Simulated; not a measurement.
Computed with an electronic-structure code on PBE0-D4/def2-TZVP structures; ΔE is electronic, products minus reactants. CCSD(T)/CBS is the MP2 limit (def2-TZVPP, def2-QZVPP) plus CCSD(T) − MP2 in def2-TZVPP, frozen cores. This one scheme is used for every species. DFT in def2-TZVPP. B3LYP here is the variant with VWN-RPA as its local correlation; programs differ in this. HSE06 is defined as in plane-wave codes. For Ga outer-core shells are correlated without core-valence functions, which leaves a few kJ/mol of doubt a bond. Scalar relativity is left out up to krypton. Each species was taken in one conformer, which may not be the lowest. Close contacts that the SMILES don't draw, and that count in the energies: Ga···O 2.21 Å in `OB[NH][GaH2]`.

Reaction (cleavage of the B–Al bond): `O[BH][AlH][F]` + `[NH2][GaH2]` → `OB[NH][GaH2]` + `[F][AlH2]`

(1) Is it downhill or uphill in electronic energy at CCSD(T)/CBS, and by how much? (An estimate is asked.)

(2) What do these levels give: PBE-D4, B3LYP-D4, HSE06-D4, ωB97X-V, B2PLYP, PBE-QIDH, HSE06, CAM-B3LYP, RPA@PBE/def2-TZVPP, MP2/def2-TZVPP, SCS-MP2/def2-QZVPP, HF/CBS(def2)? (An estimate is asked.)

Largest T1 diagnostic among the species: 0.014.

## Answers

(1) The calculation gave: Downhill: ΔE = -138.0 kJ/mol.

(2) The calculation gave: PBE-D4 -123.8, B3LYP-D4 -134.8, HSE06-D4 -133.4, ωB97X-V -137.8, B2PLYP -137.5, PBE-QIDH -144.7, HSE06 -130.6, CAM-B3LYP -137.9, RPA@PBE/def2-TZVPP -137.3, MP2/def2-TZVPP -151.1, SCS-MP2/def2-QZVPP -144.3, HF/CBS(def2) -145.2 kJ/mol.

Leaving LDA and LC-ωPBE aside and taking each functional with its dispersion term where it has one, the values, not all of them listed here, spread over 28.7 kJ/mol, from B97M-V to PBE-D4. LDA lies −22.3 kJ/mol from PBE without D4. The D4 term adds −6.1 kJ/mol with B3LYP and −3.1 kJ/mol with PBE0; it sums over pairs of atoms, weighted by their polarisabilities, and B3LYP, whose exchange is more repulsive, gets the larger term.

Wall times of runs on species here (4 to 9 atoms): PBE-D4/def2-TZVPP single point (4 runs), 0.4 to 3.4 s each on 2 to 4 threads; PBE0-D4/def2-TZVPP single point (4 runs), 0.3 to 4 s each on 2 to 4 threads; wB97X-V/def2-TZVPP single point (4 runs), 0.85 to 10 s each on 2 to 4 threads; CCSD(T)/def2-QZVPP single point (2 runs), 4.2 to 34 s each on 4 threads; PBE0-D4/def2-TZVP relaxation (4 runs), 1.4 s to 2 min each on 2 to 4 threads; PBE0-D4/def2-TZVP vibrational analysis (4 runs), 3 s to 2.4 min each on 2 to 4 threads. They ran on various AMD EPYC and Arm Neoverse processors. The hosts were shared, and the program was a development build.
